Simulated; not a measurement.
Coherent X-ray form factor from a spherical all-electron density. Method: scalar-relativistic Kohn-Sham, PBE, spin-polarised, spherical densities, finite nucleus; Fermi nuclear charge, rms radius of each element as measured or else 0.836 A^(1/3) + 0.57 fm; computed with a radial shooting solver on a logarithmic mesh with Libxc functionals.

sin(theta)/lambda (1/angstrom)  f0 (electrons)
0.05                                    91.162
0.1                                     88.787
0.15                                    85.239
0.2                                     80.992
0.25                                    76.495
0.3                                     72.086
0.4                                     64.211
0.5                                     57.764
0.6                                     52.418
0.8                                     43.869
1                                       37.342
1.25                                    31.081
1.5                                     26.082
2                                       18.856

The species is in the configuration that NIST lists as its ground one. Which atom or ion scatters so?

Answer. The curium ion Cm4+, [Rn] 5f6. Extrapolating in s^2 from the first two rows gives f0(0) = 92.0, near the electron count 92; among species with that count, the fall with angle is slower the higher Z, and the table is that of Z = 96; from so few rows the species is fixed only to a neighbour or two.

The run behind this needed 0.42 s on one thread (processor not recorded).
